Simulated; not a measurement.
Input:

```yaml
crystal:
  lattice:
    - [7.67918, 0.0, 0.0]
    - [0.0, 7.67918, 0.0]
    - [0.0, 0.0, 19.254362]
  atoms:
    - { symbol: H, position: [0.40939201, 0.0, 0.05193628] }
    - { symbol: H, position: [0.09060797, 0.0, 0.05193628] }
    - { symbol: H, position: [0.90939198, 0.0, 0.05193628] }
    - { symbol: H, position: [0.59060795, 0.0, 0.05193628] }
    - { symbol: H, position: [0.40939201, 0.49999998, 0.05193628] }
    - { symbol: H, position: [0.09060797, 0.49999998, 0.05193628] }
    - { symbol: H, position: [0.90939198, 0.49999998, 0.05193628] }
    - { symbol: H, position: [0.59060795, 0.49999998, 0.05193628] }
    - { symbol: Si, position: [0.24999999, 0.0, 0.09688714] }
    - { symbol: Si, position: [0.74999997, 0.0, 0.09688714] }
    - { symbol: Si, position: [0.24999999, 0.49999998, 0.09688714] }
    - { symbol: Si, position: [0.74999997, 0.49999998, 0.09688714] }
    - { symbol: Si, position: [0.24999999, 0.24999999, 0.16739064] }
    - { symbol: Si, position: [0.74999997, 0.24999999, 0.16739064] }
    - { symbol: Si, position: [0.24999999, 0.74999997, 0.16739064] }
    - { symbol: Si, position: [0.74999997, 0.74999997, 0.16739064] }
    - { symbol: Si, position: [0.0, 0.24999999, 0.23789415] }
    - { symbol: Si, position: [0.49999998, 0.24999999, 0.23789415] }
    - { symbol: Si, position: [0.0, 0.74999997, 0.23789415] }
    - { symbol: Si, position: [0.49999998, 0.74999997, 0.23789415] }
    - { symbol: Si, position: [0.0, 0.0, 0.30839765] }
    - { symbol: Si, position: [0.49999998, 0.0, 0.30839765] }
    - { symbol: Si, position: [0.0, 0.49999998, 0.30839765] }
    - { symbol: Si, position: [0.49999998, 0.49999998, 0.30839765] }
    - { symbol: Si, position: [0.24999999, 0.09690689, 0.3768237] }
    - { symbol: Si, position: [0.74999997, 0.09690689, 0.3768237] }
    - { symbol: Si, position: [0.24999999, 0.40309309, 0.35812664] }
    - { symbol: Si, position: [0.74999997, 0.40309309, 0.35812664] }
    - { symbol: H, position: [0.24999999, 0.46898023, 0.42870087] }
    - { symbol: H, position: [0.74999997, 0.46898023, 0.42870087] }
    - { symbol: O, position: [1.10588091, 0.89956473, 0.41260062], spin: 1.0 }
magnetization:
  spin_polarized: true
basis:
  ecutwfc: 420.0
kpoints:
  mp_grid: { grid: [2, 2, 1] }
hamiltonian:
  xc: pbe
  pseudopotentials: { kind: paw, paw: { folder: soft_1 } }
scf:
  occupations: { method: fermi_dirac, width: 0.02 }
  lower_state_search: "off"
relax:
  f_tol: 0.03
  max_steps: 60
  adjacent_minimum: "off"
  constraints: [{ sites: [0, 1, 2, 3, 4, 5, 6, 7, 8, 9, 10, 11] }]
```

Launched with:

```bash
$ dft run input.yaml --threads 4 --pin off --max-ram 10240MiB --backend cpu --events-out ev --progress --plain --runs-dir out
```

Hardware: 4 threads of Intel(R) Xeon(R) Platinum 8488C (Sapphire Rapids) (shared host).

Problem. Roughly how long does this run take, and how much memory?

Solution. 2 min, with a peak of 2.4 GiB, for 11 ionic steps.
